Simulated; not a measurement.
Species: Bk XCII. Configuration: [He] 2s2 2p2. Calculated with a radial shooting solver on a logarithmic mesh with Libxc functionals: scalar-relativistic Kohn-Sham, LB94 model potential, spin-polarised, spherical densities, finite nucleus; open shells are filled with parallel spins first (spin-orbit coupling, left out, can overturn this in heavy ions); Fermi nuclear charge, rms radius 5.82 fm (estimated from 0.836 A^(1/3) + 0.57 fm).

Normalised radial functions P(r) = r R(r), r in bohr:

```
   r/bohr * 1s down, o 1s up (the largest magnitude, 7.8, reaches the edge; | marks zero, & curves that meet)
0.0006843 |                  &
0.0007472 |                    &
0.0008225 |                     &
0.0009054 |                      &
0.0009887 |                       &
 0.001088 |                         &
 0.001188 |                          &
 0.001308 |                            &
 0.001429 |                             &
 0.001572 |                               &
 0.001731 |                                 &
  0.00189 |                                   &
 0.002081 |                                    &
 0.002272 |                                      &
 0.002501 |                                        &
 0.002753 |                                          &
 0.003006 |                                           &
 0.003309 |                                             &
 0.003613 |                                               &
 0.003977 |                                                &
 0.004378 |                                                  &
 0.004781 |                                                   &
 0.005263 |                                                    &
 0.005747 |                                                     &
 0.006326 |                                                      &
 0.006908 |                                                      &
 0.007604 |                                                      &
  0.00837 |                                                      &
  0.00914 |                                                     &
  0.01006 |                                                    &
  0.01099 |                                                   &
  0.01209 |                                                 &
  0.01331 |                                              &
  0.01454 |                                            &
    0.016 |                                        &
  0.01747 |                                     &
  0.01923 |                                  &
    0.021 |                              &
  0.02312 |                          &
  0.02545 |                      &
  0.02779 |                   &
  0.03059 |               &
   0.0334 |            &
  0.03677 |         &
  0.04047 |       &
   0.0442 |     &
  0.04865 |   &
  0.05312 |  &
  0.05848 | &
  0.06437 |&
  0.07029 |&
  0.07737 &
  0.08449 &
    0.093 &
   0.1016 &
   0.1118 &
   0.1231 &
   0.1344 &
   0.1479 &
   0.1615 &
   0.1778 &
```

1s down: eigenvalue -144654 eV, 0 radial nodes, <r> = 0.0125 bohr, 90 % of the charge inside 0.0234 bohr. 1s up: eigenvalue -144638 eV, 0 radial nodes, <r> = 0.0126 bohr, 90 % of the charge inside 0.0234 bohr.

Timing: the run behind this took 0.1 s on one thread (processor not recorded).
